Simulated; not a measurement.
All-electron atom: Np37+ in [Kr] 4d10 4f10.

Method: scalar-relativistic Kohn-Sham, exchange-only LDA, spin-polarised, spherical densities, point nucleus; open shells are filled with parallel spins first (spin-orbit coupling, left out, can overturn this in heavy ions); computed with a radial shooting solver on a logarithmic mesh with Libxc functionals.

Energy parts (hartree):
part                   energy
total             -28014.9819
kinetic            33263.4931
electron-nucleus  -68405.6521
Hartree             7534.2966
exchange            -407.1196

Orbitals (lengths in bohr, moments of r in powers of bohr; <r^-3> diverges for s and p1/2; r(90%) holds 90 % of the orbital's charge):
orbital,occ.,eigenvalue (hartree),r(90%),<r^-3>,<r>,<r^2>
1s up,1,-4427.144,0.0249,-,0.01342,0.0002535
1s down,1,-4427.145,0.0249,-,0.01342,0.0002535
2s up,1,-870.3914,0.0881,-,0.05635,0.003782
2s down,1,-870.3783,0.0881,-,0.05635,0.003782
2p up,3,-728.4521,0.0862,49780,0.05268,0.003404
2p down,3,-728.4403,0.0862,49790,0.05268,0.003403
3s up,1,-255.7511,0.213,-,0.1452,0.02413
3s down,1,-255.5368,0.213,-,0.1451,0.02411
3p up,3,-216.4165,0.224,12200,0.1495,0.02595
3p down,3,-216.1907,0.223,12220,0.1495,0.02592
3d up,5,-183.1300,0.210,1343,0.1360,0.02157
3d down,5,-182.9505,0.210,1345,0.1358,0.02154
4s up,1,-98.15952,0.438,-,0.3074,0.1065
4s down,1,-97.85305,0.438,-,0.3076,0.1066
4p up,3,-84.86816,0.472,3476,0.3284,0.1221
4p down,3,-84.58191,0.472,3465,0.3287,0.1224
4d up,5,-71.99935,0.490,360.9,0.3345,0.1281
4d down,5,-71.71746,0.491,359.4,0.3349,0.1284
4f up,7,-58.91575,0.480,85.41,0.3175,0.1156
4f down,3,-58.59540,0.482,85.18,0.3182,0.1161

The highest occupied level is 4f down at -1594.5 eV. Summed over all electrons, <r^2> = 3.835 bohr^2, which gives a Langevin (diamagnetic) susceptibility term of -3.04 x 10^-6 cm^3/mol. For comparison, the ionisation energy in NIST's Atomic Spectra Database is 1590 eV (theoretical). In exact Kohn-Sham theory the highest level is minus the ionisation energy; the functional's error, spin-orbit coupling or QED terms that a run lacks, the filling of open shells and the uncertainty of a tabulated value can all part the two. The density falls to 0.001 e/bohr^3 at r = 1.03 bohr.

Cost: the calculation behind this took 0.22 s on one thread (processor not recorded).
